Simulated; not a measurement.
Results of a calculation; reference values are marked as such.
Coulomb parameter of the 6d shell of the bohrium ion Bh3+ in the model configuration [Rn] 5f14 6d2.5 7s1.5, as a second difference U = [E(n + 0.5) + E(n - 0.5) - 2 E(n)] / (0.5)^2 with all orbitals relaxed. "Bare": the charge of the atom changes with n. "Screened": the 7s shell takes up the change at fixed total charge, which measures U(6d,6d) + U(7s,7s) - 2 U(6d,7s). Code: a radial shooting solver on a logarithmic mesh with Libxc functionals. Model: scalar-relativistic Kohn-Sham, r2SCAN, spin-unpolarised, spherical densities, finite nucleus; meta-GGA in the generalised Kohn-Sham scheme; Fermi nuclear charge, rms radius 5.97 fm (estimated from 0.836 A^(1/3) + 0.57 fm).

case                   configuration  E - E(n) (eV)
start          [Rn] 5f14 6d2.5 7s1.5          0.000
bare +0.5        [Rn] 5f14 6d3 7s1.5        -15.139
bare -0.5        [Rn] 5f14 6d2 7s1.5         17.929
screened +0.5      [Rn] 5f14 6d3 7s1         -0.216
screened -0.5      [Rn] 5f14 6d2 7s2          0.258

U(bare) = 11.159 eV, U(screened by 7s) = 0.166 eV, against the Slater integral F0(6d,6d) = 13.240 eV with frozen orbitals.

Timing: 5 timed runs behind this took 0.22 to 0.24 s of wall time each (median 0.22 s), on one thread (processor not recorded).
